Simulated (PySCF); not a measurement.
Work out the structure from these simulated measurements.

Formula: C5H15NSi.

- Rotational structure: rotational constants A, B, C: 2.923, 1.403, 1.154 GHz [PBE0-D3(BJ)/def2-SVP]
- XPS: Si2p3/2 106.1, C1s 289.9 (×2), C1s 290.3, C1s 291.2, C1s 291.2, N1s 403.8, Si1s 1846.0 eV [ΔSCF SCAN, pcX-2 on the ionised atom, pcseg-1 elsewhere, spin-free X2C, 2p3/2 from a spin–orbit splitting computed afterwards within the 2p shell]
- UV, first state: lowest singlet excitation: 5.31 eV (234 nm, f = 0.005) [TDDFT B3LYP/def2-SVPD]
- Dipole: 0.61 D [B3LYP/def2-SVPD]
- 13C NMR: chemical shifts (computed TMS as zero) by class: 51.9 (1 C), 34.4 (1 C), 16.1 (1 C), 0.0 (2 C) ppm [GIAO B3LYP/pcSseg-1]
- NMR, other nuclei: isotropic shieldings of nuclei other than C and H, by class: 223 (1 N), 342 (1 Si) ppm [GIAO B3LYP/pcSseg-1]

The electronic properties come from PySCF, for the isolated species, density fitting. Levels stand in brackets. The structure is a single PBE0-D3(BJ)/def2-SVP conformer in the gas phase; no vibrational or solvent corrections. NMR classes are plain means over equivalent atoms (diastereotopic ones count apart unless rotation or inversion swaps them), as if these changed places fast.

Question: What is the compound? Reason from the data.

Answer: 5 carbons fall into 4 classes; from least to most shielded: carbon bonded to C, N and 2 H (51.9 ppm), carbon bonded to N and 3 H (34.4 ppm), carbon bonded to C and 3 H (16.1 ppm), carbon bonded to Si and 3 H (0.0 ppm, 2 C, up to 4.3 ppm apart in this geometry). The other shieldings belong to: 223 ppm, nitrogen bonded to 2 C and Si; 342 ppm, silicon bonded to 2 C, N and H. The core levels belong to: Si2p3/2 106.1 eV, silicon bonded to 2 C, N and H; C1s 289.9 eV, carbon bonded to Si and 3 H; C1s 290.3 eV, carbon bonded to C and 3 H; C1s 291.2 eV, carbon bonded to C, N and 2 H; C1s 291.2 eV, carbon bonded to N and 3 H; N1s 403.8 eV, nitrogen bonded to 2 C and Si; Si1s 1846.0 eV, silicon bonded to 2 C, N and H. One atom of each topological class was ionised and stands for its class. The optimised geometry has point group C1 and is an asymmetric top. Structure: `CN(CC)[SiH](C)C` (SiHMe2(NMeEt)). Computed isomers that give other values at the same levels: `CC(C)(C)[SiH2]CN` (13C chemical shifts (computed TMS as zero) by class: 30.8 (1 C), 29.3 (3 C), 19.7 (1 C) ppm). The assignments are read from this structure; whether some other isomer fits the data as well wasn't checked.

Run times: 5 timed runs behind this (inputs of 22 atoms) needed 17 to 93 s of wall time each (median 63 s), on 1 to 2 threads of Arm Neoverse N1 or Intel Xeon Platinum 8488C. Of these: B3LYP/pcSseg-1 NMR shielding (2 runs), 17 to 60 s each on 1 to 2 threads; TDDFT B3LYP/def2-SVPD, 63 s on 2 threads; PBE0-D3(BJ)/def2-SVP geometry optimisation, 93 s on 2 threads. The times give a sense of scale, and aren't a controlled comparison. The hosts were shared, so the times are rough.
